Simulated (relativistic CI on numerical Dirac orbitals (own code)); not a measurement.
**Energy levels of Am I**

Computed by Dirac-Coulomb-Breit CI, separate exchange-only KLI orbitals for each configuration, model QED (radiative potential, 1s self-energy scaled to tabulated hydrogen-like ionisation energies), valence Slater integrals scaled by 0.85, P86 correlation estimate, and configurations built on the next ion tied to the tabulated ionisation energy (semi-empirical) (own radial code, finite nucleus).

Configuration list (outside the closed core [Rn]): 5f7 7s2, 5f6 7s2 6d, 5f7 7s 8s, 5f7 7s 9s, 5f6 7s2 7p, 5f6 7s2 9s, 5f6 7s2 8s, 5f8 8s, 5f7 8s2. Levels of other configurations are missing.

The lowest level is 5f7 7s2 8S°_7/2, with 83 % of that term; Hund's rules for 5f7 7s2 give 8S° with J = 7/2, in agreement.

| No. | Configuration | Term | J | E (cm⁻¹) | % | Next component (%) | Landé g |
| --- | --- | --- | --- | --- | --- | --- | --- |
| 1 | 5f7 7s2 | 8S° | 7/2 | 0.0 | 83 | 15 6P° | 1.947 |
| 2 | 5f6(7F) 6d‡ | 8H | 3/2 | 1590.7 | 54 | 27 6G | -0.026 |
| 3 | 5f6(7F) 6d‡ | 8H | 5/2 | 3494.0 | 65 | 22 6G | 0.800 |
| 4 | 5f6(7F) 6d‡ | 6P | 3/2 | 4233.9 | 32 | 21 8D | 1.960 |
| 5 | 5f6(7F) 6d‡ | 8H | 7/2 | 5585.7 | 76 | 15 6G | 1.076 |
| 6 | 5f6(7F) 6d‡ | 8G | 1/2 | 6530.3 | 42 | 28 6F | 0.121 |
| 7 | 5f6(7F) 6d‡ | 8D | 5/2 | 6564.5 | 31 | 15 6P | 1.690 |
| 8 | 5f6(7F) 6d‡ | 8G | 3/2 | 7534.2 | 32 | 19 6F | 1.404 |
| 9 | 5f6(7F) 6d‡ | 8H | 9/2 | 7612.2 | 82 | 9 6G | 1.208 |
| 10 | 5f6(7F) 6d‡ | 8F | 1/2 | 9051.3 | 51 | 21 6D | 2.514 |
| 11 | 5f6(7F) 6d‡ | 8D | 7/2 | 9224.5 | 36 | 20 8F | 1.598 |
| 12 | 5f6(7F) 6d‡ | 8G | 5/2 | 9262.2 | 35 | 24 8D | 1.492 |
| 13 | 5f6(7F) 6d‡ | 8H | 11/2 | 9526.2 | 83 | 6 6H | 1.282 |
| 14 | 5f6(7F) 6d‡ | 8F | 3/2 | 10674.2 | 57 | 18 8G | 1.722 |
| 15 | 5f6(7F) 6d‡ | 8D | 3/2 | 10967.0 | 41 | 16 6P | 2.123 |
| 16 | 5f6(7F) 6d‡ | 8G | 7/2 | 11073.7 | 36 | 32 8D | 1.509 |
| 17 | 5f6(7F) 6d‡ | 8H | 13/2 | 11339.4 | 80 | 8 6I | 1.325 |
| 18 | 5f6(7F) 6d‡ | 8D | 9/2 | 11762.6 | 45 | 20 8F | 1.567 |
| 19 | 5f6(5D) 7p‡ | 6F° | 1/2 | 12002.4 | 26 | 26 8G° | 0.525 |
| 20 | 5f6(7F) 6d‡ | 8F | 5/2 | 12170.1 | 49 | 17 8G | 1.444 |
| 21 | 5f6(7F) 6d‡ | 6H | 5/2 | 12402.1 | 45 | 21 4G | 0.666 |
| 22 | 5f6(7F) 6d‡ | 8G | 9/2 | 12733.8 | 38 | 29 8D | 1.485 |
| 23 | 5f6(7F) 6d‡ | 8H | 15/2 | 13102.8 | 73 | 13 6I | 1.349 |
| 24 | 5f6(7F) 6d‡ | 8F | 7/2 | 13536.8 | 52 | 23 8G | 1.517 |
| 25 | 5f6(7F) 6d‡ | 8D | 11/2 | 13624.5 | 70 | 22 6F | 1.570 |
| 26 | 5f6(3P) 6d‡ | 4F | 3/2 | 13923.9 | 20 | 15 6P | 0.982 |
| 27 | 5f6(7F) 6d‡ | 6P | 5/2 | 14194.0 | 55 | 10 6D | 1.789 |
| 28 | 5f6(7F) 7p‡ | 6D° | 1/2 | 14353.8 | 34 | 23 8G° | 1.804 |
| 29 | 5f6(7F) 6d‡ | 8G | 11/2 | 14358.0 | 55 | 18 8F | 1.419 |
| 30 | 5f6(7F) 7p‡ | 8G° | 3/2 | 14562.4 | 42 | 29 6F° | 1.172 |
| 31 | 5f6(7F) 6d‡ | 8F | 9/2 | 14685.4 | 53 | 22 8G | 1.485 |
| 32 | 5f6(7F) 6d‡ | 6H | 7/2 | 14796.5 | 63 | 14 4G | 0.921 |
| 33 | 5f6(7F) 6d‡ | 8H | 17/2 | 15160.1 | 74 | 21 6I | 1.375 |
| 34 | 5f6(7F) 6d‡ | 8P | 5/2 | 15323.9 | 71 | 9 8D | 2.171 |
| 35 | 5f6(7F) 6d‡ | 8F | 11/2 | 15627.9 | 55 | 17 8G | 1.462 |
| 36 | 5f6(7F) 6d‡ | 8G | 13/2 | 15963.0 | 63 | 22 6H | 1.380 |
| 37 | 5f6(7F) 6d‡ | 6F | 1/2 | 16028.4 | 21 | 19 4D | 1.055 |
| 38 | 5f6(7F) 6d‡ | 8F | 13/2 | 16616.0 | 67 | 24 6G | 1.470 |
| 39 | 5f6(7F) 7p‡ | 6D° | 3/2 | 16795.8 | 35 | 20 8G° | 1.728 |
| 40 | 5f7 7s2 | 6P° | 7/2 | 16830.8 | 20 | 20 4D° | 1.405 |
| 41 | 5f6(7F) 6d‡ | 6H | 9/2 | 16881.0 | 67 | 6 4G | 1.099 |
| 42 | 5f6(7F) 6d‡ | 6F | 5/2 | 17064.2 | 19 | 15 4F | 1.229 |
| 43 | 5f6(7F) 7p‡ | 8G° | 5/2 | 17081.8 | 52 | 24 6F° | 1.307 |
| 44 | 5f6(7F) 6d‡ | 8G | 15/2 | 17111.6 | 50 | 31 6H | 1.376 |
| 45 | 5f6(5D) 6d‡ | 6G | 3/2 | 17406.0 | 24 | 19 6F | 0.830 |
| 46 | 5f6(7F) 6d‡ | 6P | 7/2 | 17552.1 | 65 | 14 4D | 1.631 |
| 47 | 5f6(7F) 6d‡ | 8P | 7/2 | 17781.1 | 79 | 8 6P | 1.874 |
| 48 | 5f6(7F) 7p‡ | 8F° | 3/2 | 18016.2 | 21 | 14 8D° | 1.582 |
| 49 | 5f7 7s2 | 6P° | 5/2 | 18640.7 | 25 | 17 6D° | 1.640 |
| 50 | 5f6(7F) 6d‡ | 6H | 11/2 | 18652.2 | 63 | 9 8G | 1.203 |
| 51 | 5f6(7F) 6d‡ | 6G | 3/2 | 18754.8 | 33 | 14 4F | 0.895 |
| 52 | 5f6(7F) 6d‡ | 6F | 1/2 | 18841.0 | 33 | 33 6D | 1.485 |
| 53 | 5f6(5D) 6d‡ | 6G | 5/2 | 18875.0 | 23 | 15 4F | 1.022 |
| 54 | 5f6(7F) 7p‡ | 8G° | 7/2 | 19361.6 | 56 | 18 6F° | 1.333 |
| 55 | 5f6(7F) 6d‡ | 8P | 9/2 | 19526.7 | 74 | 20 6D | 1.709 |
| 56 | 5f6(5L) 6d‡ | 6M | 13/2 | 19571.0 | 24 | 15 6H | 1.024 |
| 57 | 5f7 7s2 | 6P° | 5/2 | 19600.5 | 23 | 19 5f6 7s2 7p 8F° | 1.678 |
| 58 | 5f6(7F) 6d‡ | 6F | 7/2 | 19741.9 | 35 | 17 6G | 1.312 |
| 59 | 5f7 7s2 | 6I° | 7/2 | 19928.8 | 50 | 23 4H° | 0.759 |
| 60 | 5f6(7F) 7p‡ | 6G° | 3/2 | 20223.3 | 33 | 23 8D° | 1.219 |
| 61 | 5f6(7F) 7p‡ | 8F° | 5/2 | 20623.2 | 24 | 18 6G° | 1.465 |
| 62 | 5f6(5L) 6d‡ | 6N | 15/2 | 20681.7 | 21 | 16 8G | 1.042 |
| 63 | 5f6(7F) 6d‡ | 6H | 13/2 | 20683.6 | 40 | 23 6M | 1.070 |
| 64 | 5f6(7F) 6d‡ | 6G | 5/2 | 20709.3 | 27 | 26 6D | 1.275 |
| 65 | 5f7 7s2 | 6P° | 3/2 | 20888.9 | 58 | 20 6D° | 2.216 |
| 66 | 5f6(7F) 7p‡ | 8F° | 1/2 | 20972.0 | 30 | 24 6D° | 1.991 |
| 67 | 5f7 7s2 | 6I° | 9/2 | 21196.9 | 54 | 18 4H° | 0.985 |
| 68 | 5f6(7F) 7p‡ | 8D° | 7/2 | 21204.1 | 29 | 27 6D° | 1.596 |
| 69 | 5f6(7F) 6d‡ | 6F | 3/2 | 21253.9 | 39 | 20 6G | 1.035 |
| 70 | 5f6(3K) 6d‡ | 4K | 11/2 | 21325.4 | 23 | 22 6L | 0.939 |

Energies count from the lowest computed level; ° marks odd parity. Percentages are summed over parent terms; the parents shown are those of the largest component, closed shells are left out there. ‡ marks configurations that were not tied to measured data.

The mean weight of the leading LS term, summed over parents, in these 70 levels is 46 %, and that of the leading jj configuration (from the same eigenvectors) 36 %.

Configurations that consist of the next ion and one excited electron were tied to the tabulated ionisation energy; Rydberg ones are usually within 1,000 to 3,000 cm⁻¹ and the lowest ones within about 6,000 (9,000 in d shells), while levels on excited terms of the next ion carry the error of that term, and the other configurations can be misplaced by 10,000 cm⁻¹ or more. Rates follow the energies as ν³ (E1, M1) or ν⁵ (E2), so rates, branching and lifetimes can be off by large factors. The fine structure of a lone outer electron comes out too small, for d and f at times inverted, and misplaced configurations move strength between like terms. 2 of the 16 excited levels that our extract of the measured tables holds in this range could be paired (the sources list more); they are missed by 9584 cm⁻¹ on average and 9687 at most, and levels without a partner can miss by more.

LS names give the leading component of a level, which can be under half, so a name can repeat, a term be missing and a line seem to break the LS rules.

The calculation behind this took 20 s of wall time on one thread (processor not recorded).
